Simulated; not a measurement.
The numbers below are computed, except where a source is named.
Np LXVII, configuration [Ar] 3d9 (the NIST ground configuration). Level of theory: Dirac Kohn-Sham, PBE, spin-unpolarised, spherical densities, finite nucleus; open shells fill j = l - 1/2 first; Fermi nuclear charge, rms radius 5.7436 fm (a radial shooting solver on a logarithmic mesh with Libxc functionals).

Normalised radial functions P(r) = r R(r) (large component), r in bohr:

r           4p1/2
0.001745   0.1119
0.0022     0.1404
0.002775   0.1769
0.0035     0.2241
0.004449   0.2869
0.00561    0.3644
0.007075   0.4608
0.008995   0.5812
0.01134    0.7143
0.01431    0.8528
0.01819    0.9771
0.02293    1.0384
0.02892    0.9848
0.03648    0.7529
0.04637    0.2817
0.05848   -0.3649
0.07375   -1.0373
0.09375   -1.4399
0.1182    -1.2034
0.1491    -0.2346
0.1895     1.1646
0.239      2.1413
0.3015     2.1696
0.3802     1.4119
0.4833     0.5584
0.6095     0.1327
0.7686     0.0166

4p1/2 (empty): eigenvalue -4768.8 eV, 2 radial nodes at r = 0.0516, 0.155 bohr, <r> = 0.270 bohr, 90 % of the charge inside 0.387 bohr.

The run behind this took 0.08 s (wall time) on one thread (processor not recorded).
